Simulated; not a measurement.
The same ligand exchange along the group Mg, Zn, Cd.

Gas-phase electronic energies from the program, PBE0-D4/def2-TZVP geometries. CBS: MP2 limit from def2 TZ/QZ plus the TZ coupled-cluster correction, frozen cores. This one scheme is used for every species. Functionals use def2-TZVPP. def2 core potentials past Kr. For Cd, Mg outer-core shells are correlated without core-valence functions, which leaves a few kJ/mol of doubt a bond. Scalar relativity is left out up to krypton. Each species was taken in one conformer, which may not be the lowest.

```tsv
reaction	PBE-D4 (eV)	r2SCAN-D4 (eV)	CCSD(T)/CBS(def2) (eV)
`C[S][Mg][OH]` + CH₃OH → `C[O][Mg][OH]` + CH₃SH	0.04	-0.02	-0.03
`C[S][Zn][OH]` + CH₃OH → `C[O][Zn][OH]` + CH₃SH	0.62	0.59	0.60
`C[S][Cd][OH]` + CH₃OH → `C[O][Cd][OH]` + CH₃SH	0.85	0.85	0.90
```

Largest T1 diagnostic: 0.017, for `C[O][Zn][OH]`.

Wall-clock times of runs on species here: PBE0-D4/def2-TZVP vibrational analysis (7 runs), 7.5 to 98 s each. They ran on 2 to 4 threads of various AMD EPYC, Arm Neoverse and Intel Xeon processors (where recorded). Some shared hosts; development build.
